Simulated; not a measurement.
Fractional charge and spin in the 7s shell of fermium: the spin-up occupation runs from 0 to 1 and the spin-down occupation from 0 to 1; the fullest corner is Fm, [Rn] 5f(up 6, down 6) 7s(up 1, down 1). Calculated with a radial shooting solver on a logarithmic mesh with Libxc functionals: scalar-relativistic Kohn-Sham, LDA (Slater exchange, Perdew-Wang correlation), spin-polarised, spherical densities, finite nucleus; Fermi nuclear charge, rms radius of each element as measured or else 0.836 A^(1/3) + 0.57 fm. Energy (eV) minus the two flat planes that join the four corners (they meet along the diagonal where the two added fractions sum to one electron); zero is where a piecewise linear energy would lie.

down \ up,0,0.5,1
0,0.000,-0.720,0.000
0.5,-0.720,0.179,-0.650
1,0.000,-0.650,0.000

Corners above the fullest one (they belong to Fm+ and the next ion): (up 1, down 0) 6.810 eV, (up 0, down 1) 6.810 eV, (up 0, down 0) 19.849 eV. With half an added electron in each spin the energy lies 0.179 eV from the planes, and with half an added electron in spin up alone -0.720 eV. The planes are only a guide here: the flat-plane condition holds for ground states with one frontier orbital, while other shells are open and held unpolarised.

Run times: 6 timed runs behind this took 0.38 to 0.4 s of wall time each (median 0.39 s), on one thread (processor not recorded).
